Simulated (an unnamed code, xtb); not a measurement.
One start, two levels: Cd(Et) (intended: SMILES C[CH2][Cd]), reference geometry (rough xTB geometry).

```xyz
8

Cd    -1.4730     1.9773     0.7305
C      0.2555     0.6027    -0.3912
C      0.0123    -0.7712     0.2027
H      1.2498     0.9801    -0.1413
H      0.1046     0.6083    -1.4734
H     -0.9957    -1.1276    -0.0339
H      0.1302    -0.7531     1.2918
H      0.7164    -1.5166    -0.1851
```
Charge 0, spin multiplicity 2.

With GFN2-xTB as run in xtb the first stationary point (minimum) lies 0.00 kcal/mol below the start; the intended bonds are there; point group Cs.

Q: What does PBE0-D3(BJ)/def2-TZVP with def2 ECPs, unrestricted in the unnamed code give from the same start?

A: The same connectivity: the first stationary point (minimum) lies 2.44 kcal/mol below the start; the intended bonds are there; point group Cs.
Distances (Å): Cd1–C2 2.321, C2–C3 1.507, C2–H4 1.090, C2–H5 1.090, C3–H6 1.093, C3–H7 1.093, C3–H8 1.098; angles (°): Cd1–C2–C3 112.1, Cd1–C2–H4 102.5, Cd1–C2–H5 102.5, C3–C2–H4 114.2, C3–C2–H5 114.2, H4–C2–H5 110.2, C2–C3–H6 112.1, C2–C3–H7 112.1, C2–C3–H8 111.2, H6–C3–H7 107.4, H6–C3–H8 106.8, H7–C3–H8 106.8. Spin–orbit coupling is left out, which matters for heavy atoms. The multiplicity was held at 2; other spin states were not compared, and one may lie lower.
GFN2-xTB: This xTB method has no spin polarisation; the multiplicity only sets the occupations.
PBE0-D3(BJ): <S²> = 0.76. Bonds are judged by distance (1.2 times the sum of covalent radii, 1.32 for bridging hydrogen, 1.5 where pieces are held stiffly; atoms across a flat four-ring of two O, N, S or halogen bridges, and doubly bridged s-block atoms, are not joined).
